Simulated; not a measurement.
The numbers below are computed, except where a source is named.
The nobelium ion No36+, 66 electrons, occupied as [Kr] 4d10 4f14 5s2 5p4. Code: a radial shooting solver on a logarithmic mesh with Libxc functionals. Model: scalar-relativistic Kohn-Sham, exchange-only LDA, spin-polarised, spherical densities, point nucleus; open shells are filled with parallel spins first (spin-orbit coupling, left out, can overturn this in heavy ions).

Radial electron density D(r) = 4 pi r^2 rho(r):

r (bohr)   D(r) (e/bohr)  spin D(r)
0.0004929          17.20  -0.000135
0.0006368          23.48  -0.000164
0.0008291          32.06  -0.000175
0.001071           42.85  -0.000129
0.001395           56.90  0.0000730
0.001802           73.43   0.000626
0.002327           92.42    0.00197
0.00303            113.3    0.00517
0.003914           132.3     0.0119
0.005056           146.8     0.0259
0.006584           153.3     0.0547
0.008505           149.6      0.107
0.01107            138.9      0.198
0.01431            131.8      0.330
0.01848            140.5      0.481
0.02406            169.8      0.579
0.03108            200.2      0.495
0.04015            203.2      0.206
0.05228            175.4   -0.00730
0.06753            162.6      0.346
0.08794            189.9       1.01
0.1136             197.0      0.719
0.1467             150.8    -0.0307
0.1911             129.1       1.14
0.2468             146.1       1.95
0.3214             113.9     0.0868
0.4151             57.43       1.91
0.5363             27.56       5.49
0.6983             10.02       3.41
0.902              1.560      0.630
1.165            0.07018     0.0307
1.517          0.0005516   0.000252

D(r) has 4 maxima, at r = 0.00680, 0.0362, 0.104, 0.249 bohr, and minima at 0.0145, 0.0644, 0.182 bohr, inside which lie 1.81, 10.68, 30.44 electrons.

The run behind this needed 0.28 s (wall time) on one thread (processor not recorded).
